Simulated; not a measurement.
The same carbene extrusion along the group B, Ga, In.

Program: an electronic-structure code. Geometries: PBE0-D4/def2-TZVP. ΔE: electronic, gas phase. CCSD(T)/CBS is the MP2 limit (def2-TZVPP, def2-QZVPP) plus CCSD(T) − MP2 in def2-TZVPP, frozen cores. This one scheme is used for every species. DFT in def2-TZVPP. B3LYP here is the variant with VWN-RPA as its local correlation; programs differ in this. Triplets are unrestricted, without spin–orbit coupling. def2 core potentials past Kr. For Ga, In outer-core shells are correlated without core-valence functions, which leaves a few kJ/mol of doubt a bond. Scalar relativity is left out up to krypton. Each species was taken in one conformer, which may not be the lowest.

```json
{"reaction": "`C=CB(C)Cl` → `C=CBCl` + `[CH2]` (triplet)", "CCSD(T)/CBS(def2) (kJ/mol)": "484"}
{"reaction": "`C=[CH][Ga]([CH3])[Cl]` → `C=[CH][GaH][Cl]` + `[CH2]` (triplet)", "CCSD(T)/CBS(def2) (kJ/mol)": "480"}
{"reaction": "`C=[CH][In]([CH3])[Cl]` → `C=[CH][InH][Cl]` + `[CH2]` (triplet)", "CCSD(T)/CBS(def2) (kJ/mol)": "?"}
```

(1) Fill in the missing values. (Estimate.)

Largest T1 diagnostic: 0.013, for `C=[CH][InH][Cl]`.

Answers

(1) Computed: `C=[CH][In]([CH3])[Cl]` → `C=[CH][InH][Cl]` + `[CH2]` (triplet): +469.3 kJ/mol.

Wall-clock times of runs on species here (3 to 11 atoms): PBE0-D4/def2-TZVPP single point (7 runs), 0.5 to 5 s each; PBE0-D4/def2-TZVP vibrational analysis (6 runs), 1.9 s to 4.6 min each. They ran on 2 to 4 threads of various AMD EPYC and Arm Neoverse processors (where recorded). Some hosts were shared, so the times are rough. The program was a development build.
